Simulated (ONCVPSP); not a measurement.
# Cr (Z = 24): ONCV pseudisation with PBE, scalar-relativistic reference atom.

chromium (Cr), optimised norm-conserving Vanderbilt (ONCV), made with ONCVPSP 4.0.1 (PBE, scalar-relativistic). Core [Ar], reference 3d5 4s1. Waves: 4s: rc 1.95 bohr, ncon 4, nbas 7, qcut 2.7 1/bohr, 2 projectors, debl 3.7 Ha; p scattering state at 0.12 Ha: rc 1.60 bohr, ncon 3, nbas 7, qcut 5.7 1/bohr, 2 projectors, debl 2.2 Ha; 3d: rc 1.15 bohr, ncon 4, nbas 8, qcut 14.5 1/bohr, 2 projectors, debl 2 Ha. Local part: polynomial inside 1.10 bohr (lpopt 5, dvloc0 6 Ha). Core correction: Teter function, fcfact 1.5, rcfact 1.65.

All-electron outer shells of the reference configuration (PBE, scalar-relativistic, ld1.x):

```tsv
shell	level (eV)	outermost node (bohr)	outermost maximum (bohr)
3p	-45.44	0.33	0.80
4s	-4.01	1.12	2.74
3d	-2.91	–	0.84
```

Question: Does this generation succeed?

Answer: No. ONCVPSP 4.0.1 stopped with "optimize: ERROR ps0norm > uunorm, code will stop": the continuity conditions at rc already need more norm inside rc than the all-electron wave has, so norm conservation cannot be met. It happened in the s channel.

The ONCVPSP run behind this lasted 0.3 s of wall time on one thread (processor not recorded).
